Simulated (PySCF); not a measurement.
C₂HBF₂, SMILES C(#C)B(F)F. Heavy atoms are numbered as in [B:1]([C:2]#[CH:3])([F:5])[F:6]. Hydrogens are named by the atom that carries them.

Geometry: PBE0-D3(BJ)/def2-SVP.

All values below come from CAM-B3LYP/def2-TZVPD in PySCF.

Mulliken values depend strongly on the basis, most of all with diffuse functions as here. Atomic charges (e), one atom of each kind:

```tsv
atom	IAO	meta-Löwdin	Mulliken
B1	0.75	___	0.47
C2	-0.20	-0.17	-0.11
C3 (CH)	-0.14	-0.11	-0.25
H on C3	0.21	___	0.37
F5	-0.31	___	-0.24
```

Some entries are withheld; supply them. (An estimate is asked for; the answer gives what the named calculation found.)


- B1, meta-Löwdin: 0.66
- H on C3, meta-Löwdin: 0.18
- F5, meta-Löwdin: -0.28
